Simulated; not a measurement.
Reaction (ligand exchange at the Si–C bond): `C=C[Si](O)(O)O` + NH₃ → `N[Si](O)(O)O` + `C=C`

Calculated with an electronic-structure code (gas phase, PBE0-D4/def2-TZVP geometries, no zero-point term in ΔE). CBS: MP2 limit from def2 TZ/QZ plus the TZ coupled-cluster correction, frozen cores. This one scheme is used for every species. Functionals use def2-TZVPP. B3LYP here is the variant with VWN-RPA as its local correlation; programs differ in this. HSE06 is defined as in plane-wave codes. Each species was taken in one conformer, which may not be the lowest.

`C=C[Si](O)(O)O`:

Cartesian coordinates in Å:
```
C 1.753 1.025 0.033
C 0.457 1.073 -0.261
Si -0.693 -0.353 -0.018
O -1.629 -0.402 -1.356
O 0.153 -1.733 0.261
O -1.694 -0.197 1.268
H 2.214 0.124 0.431
H 2.412 1.878 -0.102
H 0.053 2.006 -0.651
H -2.436 -0.917 -1.303
H 0.766 -2.016 -0.419
H -1.358 -0.489 2.116
```

NH₃:

```xyz
4

N     0.244    0.044   -0.134
H    -0.208   -0.809   -0.443
H     0.375   -0.035    0.867
H    -0.411    0.800   -0.290
```

`N[Si](O)(O)O`:

Cartesian coordinates in Å:
```
N 1.369 0.611 -0.170
Si -0.149 -0.108 0.070
O -1.286 0.725 0.910
O 0.196 -1.454 0.929
O -0.860 -0.349 -1.390
H 2.072 0.538 0.547
H 1.469 1.454 -0.709
H -1.996 1.099 0.387
H -0.511 -1.775 1.490
H -0.304 -0.740 -2.065
```

`C=C`:

Cartesian coordinates in Å:
```
C 0.583 0.312 0.021
C -0.583 -0.312 -0.021
H 1.017 0.768 -0.863
H 1.152 0.395 0.940
H -1.017 -0.768 0.863
H -1.152 -0.395 -0.940
```

| level | ΔE (kJ/mol) | difference from CCSD(T)/CBS |
| --- | --- | --- |
| LDA (SPW92) | -62.2 | 1.4 |
| PBE-D4 | -55.2 | 8.4 |
| revPBE-D4 | -54.2 | 9.4 |
| r2SCAN-D4 | -63.2 | 0.4 |
| PBE0-D4 | -59.9 | 3.7 |
| HSE06-D4 | -59.8 | 3.8 |
| ωB97M-V | -64.1 | -0.5 |
| PBE | -58.0 | 5.6 |
| BLYP | -63.3 | 0.3 |
| B3LYP | -66.8 | -3.2 |
| CAM-B3LYP | -70.0 | -6.4 |
| CCSD/def2-SVP | -62.3 | 1.3 |
| MP2/def2-QZVPP | -63.6 | 0.0 |
| HF/CBS(def2) | -77.1 | -13.5 |
| MP2/CBS(def2) | -63.7 | -0.1 |
| CCSD/CBS(def2) | -66.3 | -2.7 |
| CCSD(T)/CBS | -63.6 | 0 |

Largest T1 diagnostic among the species: 0.012.

The D4 term adds +4.3 kJ/mol with B3LYP and +2.6 kJ/mol with PBE0; it sums over pairs of atoms, weighted by their polarisabilities, and B3LYP, whose exchange is more repulsive, gets the larger term. From PBE to PBE0 (25 % exact exchange), in def2-TZVPP and without D4, ΔE moves by −4.5 kJ/mol.

CCSD(T)/CBS has its own doubt, a few kJ/mol and more with outer-core shells, so smaller differences from it don't rank the levels.

Wall times of runs on species here (4 to 12 atoms): revPBE-D4/def2-TZVPP single point (4 runs), 0.45 to 2.5 s each on 2 to 4 threads; PBE-D4/def2-TZVPP single point (4 runs), 0.65 to 3.1 s each on 2 to 4 threads; r2SCAN-D4/def2-TZVPP single point (4 runs), 1.1 to 6 s each on 2 to 4 threads; CCSD(T)/def2-QZVPP single point (2 runs), 7 to 10 s each on 2 threads, plus one NVIDIA H100 GPU for one of the runs; CCSD(T)/def2-TZVPP single point (4 runs), 1.6 s to 6.3 min each on 2 to 4 threads; PBE0-D4/def2-TZVP vibrational analysis (4 runs), 7.5 s to 3.7 min each on 2 to 4 threads. They ran on various AMD EPYC and Arm Neoverse processors. The hosts and some GPUs were shared, so the times are rough. The program was a development build.
